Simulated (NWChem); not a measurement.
```tsv
	SMILES	formula	geometry optimised at
A	[SiH3][Sn][SH]	SnSiH4S, singlet	PBE0/def2-SVP
B	[SiH3][Si]S	Si2H4S, singlet	PBE0/def2-SVP
C	[SH][Ge][SiH3]	GeSiH4S, singlet	PBE0/def2-SVP
D	[OH][Bi]([OH])[OH]	BiH3O3	PBE0/def2-SVP
```

Rank by static isotropic polarisability, lowest first, as NWChem gives it at PBE0/def2-SVPD; def2 core potentials past Kr. Flexible species stand in one conformer each, which need not be the lowest.

D (56.7 bohr³), B (88.3 bohr³), C (91.9 bohr³), A (105.1 bohr³)
